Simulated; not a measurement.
W(C(OH)H)(CO)5 (C₆H₂O₆W). Total charge 0; triplet. Geometry PBE0-D4/def2-SVP; atoms count from 1.

```xyz
15

W     0.2470    0.4670    0.2852
C    -1.1276   -1.1910   -0.1245
O    -2.1862   -0.9996   -0.9422
H    -1.2070   -2.0738    0.5314
H    -2.7899   -1.7532   -0.9050
C     2.1204    0.8244   -0.3767
O     3.1779    0.9574   -0.7944
C    -0.5867    1.5371   -1.2773
O    -1.0408    2.1358   -2.1379
C     0.9566   -0.5981    1.8948
O     1.3424   -1.1968    2.7913
C     0.3482   -1.2300   -0.9386
O     0.6044   -2.0946   -1.6930
C     0.0812    2.1386    1.5143
O     0.0601    3.0769    2.1725
```

In the def2 sets W takes a core potential; there is no spin–orbit coupling. At PBE0-D4/def2-TZVP a singlet of charge 0 lies 1.83 eV below the triplet, each at its own geometry.

Question: Estimate the Mulliken populations from the PBE0/def2-TZVP orbitals of the program.

Answer: 
| atom | charge (e) | spin (α − β) | d electrons |
| --- | --- | --- | --- |
| W1 | 0.44 | 0.66 | 4.56 |
| C2 | -0.22 | 0.54 | – |
| O3 | -0.33 | 0.14 | – |
| H4 | 0.14 | -0.01 | – |
| H5 | 0.33 | 0.00 | – |
| C6 | -0.01 | 0.01 | – |
| O7 | -0.08 | 0.04 | – |
| C8 | 0.04 | 0.01 | – |
| O9 | -0.08 | 0.02 | – |
| C10 | 0.01 | 0.00 | – |
| O11 | -0.09 | 0.01 | – |
| C12 | 0.04 | 0.13 | – |
| O13 | -0.16 | 0.26 | – |
| C14 | 0.03 | 0.06 | – |
| O15 | -0.08 | 0.13 | – |
Mulliken values depend strongly on the basis.

Question: Where does the spin sit?

Answer: Summed by element: W 0.66, C 0.74, O 0.60, H 0.00, of 2 unpaired in all. Largest on single atoms: W1 0.66, C2 0.54, O13 0.26.

Question: And the Mayer bond orders between heavy atoms (over 0.3)?

Answer: W1–C2 0.68 (2.19 Å); W1–C6 1.01 (2.02 Å); W1–C8 0.93 (2.07 Å); W1–C10 0.95 (2.06 Å); W1–C12 0.78 (2.09 Å); W1–C14 0.98 (2.08 Å); C2–O3 1.23 (1.35 Å); C2–C12 0.58 (1.69 Å); C6–O7 2.28 (1.14 Å); C8–O9 2.31 (1.14 Å); C10–O11 2.28 (1.15 Å); C12–O13 2.10 (1.18 Å); C14–O15 2.29 (1.15 Å).
